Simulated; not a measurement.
Reactions of C4H8S, SMILES `C=CCCS`.

Computed with an electronic-structure code on PBE0-D4/def2-TZVP structures; ΔE is electronic, products minus reactants. CBS: MP2 limit from def2 TZ/QZ plus the TZ coupled-cluster correction, frozen cores. This one scheme is used for every species. Functionals use def2-TZVPP. For Ge outer-core shells are correlated without core-valence functions, which leaves a few kJ/mol of doubt a bond. Scalar relativity is left out up to krypton. Each species was taken in one conformer, which may not be the lowest.

```json
{"reaction": "`C=CCCS` + CH₄ → `CCCS` + ethylene", "MP2/CBS(def2) (kJ/mol)": "21", "PBE-D4 (kJ/mol)": "20", "HF/CBS(def2) (kJ/mol)": "6", "PBE0-D4 (kJ/mol)": "19", "CCSD(T)/CBS(def2) (kJ/mol)": "17"}
{"reaction": "`C=CCCS` + `BO` → `BOCCS` + ethylene", "MP2/CBS(def2) (kJ/mol)": "56", "PBE-D4 (kJ/mol)": "47", "HF/CBS(def2) (kJ/mol)": "28", "PBE0-D4 (kJ/mol)": "49", "CCSD(T)/CBS(def2) (kJ/mol)": "47"}
{"reaction": "`C=CCCS` + CH₃NH₂ → `NCCS` + propene", "MP2/CBS(def2) (kJ/mol)": "-13", "PBE-D4 (kJ/mol)": "-16", "HF/CBS(def2) (kJ/mol)": "-20", "PBE0-D4 (kJ/mol)": "-15", "CCSD(T)/CBS(def2) (kJ/mol)": "-14"}
{"reaction": "`C=CCCS` + diethylamine → `C=CCN(CC)CC` + CH₃SH", "MP2/CBS(def2) (kJ/mol)": "21", "PBE-D4 (kJ/mol)": "21", "HF/CBS(def2) (kJ/mol)": "25", "PBE0-D4 (kJ/mol)": "22", "CCSD(T)/CBS(def2) (kJ/mol)": "21"}
{"reaction": "`C=CCCS` + propane → `C=CCCCCC` + H₂S", "MP2/CBS(def2) (kJ/mol)": "-9", "PBE-D4 (kJ/mol)": "-4", "HF/CBS(def2) (kJ/mol)": "-6", "PBE0-D4 (kJ/mol)": "-7", "CCSD(T)/CBS(def2) (kJ/mol)": "-10"}
{"reaction": "`C=CCCS` + `B[NH][GeH3]` → `B[N]([GeH3])C=C` + `CCS`", "MP2/CBS(def2) (kJ/mol)": "4", "PBE-D4 (kJ/mol)": "-1", "HF/CBS(def2) (kJ/mol)": "7", "PBE0-D4 (kJ/mol)": "2", "CCSD(T)/CBS(def2) (kJ/mol)": "4"}
{"reaction": "`C=CCCS` + `CC(C)C` → `CC(C)(C)CS` + propene", "MP2/CBS(def2) (kJ/mol)": "-16", "PBE-D4 (kJ/mol)": "-9", "HF/CBS(def2) (kJ/mol)": "-2", "PBE0-D4 (kJ/mol)": "-9", "CCSD(T)/CBS(def2) (kJ/mol)": "-13"}
{"reaction": "`C=CCCS` + `O[SiH2][SiH3]` → `C=CO[SiH2][SiH3]` + `CCS`", "MP2/CBS(def2) (kJ/mol)": "39", "PBE-D4 (kJ/mol)": "22", "HF/CBS(def2) (kJ/mol)": "15", "PBE0-D4 (kJ/mol)": "26", "CCSD(T)/CBS(def2) (kJ/mol)": "33"}
{"reaction": "`C=CCCS` + `O=CO` → `C=CCOC=O` + CH₃SH", "MP2/CBS(def2) (kJ/mol)": "48", "PBE-D4 (kJ/mol)": "39", "HF/CBS(def2) (kJ/mol)": "19", "PBE0-D4 (kJ/mol)": "41", "CCSD(T)/CBS(def2) (kJ/mol)": "40"}
{"reaction": "`C=CCCS` + H₂O → `C=CCCO` + H₂S", "MP2/CBS(def2) (kJ/mol)": "47", "PBE-D4 (kJ/mol)": "33", "HF/CBS(def2) (kJ/mol)": "17", "PBE0-D4 (kJ/mol)": "33", "CCSD(T)/CBS(def2) (kJ/mol)": "37"}
```

Largest T1 diagnostic: 0.016, for `O=CO`.

Wall-clock times of runs on species here (3 to 23 atoms): PBE-D4/def2-TZVPP single point (26 runs), 0.2 to 11 s each on 2 to 4 threads, plus one NVIDIA H100 GPU for 4 of the runs; PBE0-D4/def2-TZVPP single point (26 runs), 0.2 to 10 s each on 2 to 4 threads, plus one NVIDIA H100 GPU for 4 of the runs; PBE0-D4/def2-TZVP relaxation (26 runs), 0.6 to 73 s each on 2 to 4 threads, plus one NVIDIA H100 GPU for 4 of the runs; CCSD(T)/def2-TZVPP single point (26 runs), 0.3 s to 18 min each on 2 to 4 threads, plus one NVIDIA H100 GPU for 5 of the runs; PBE0-D4/def2-TZVP vibrational analysis (19 runs), 0.8 s to 4 min each on 2 to 4 threads. They ran on various AMD EPYC, Arm Neoverse and Intel Xeon processors (where recorded). Some hosts and some GPUs were shared, so the times are rough. The program was a development build.
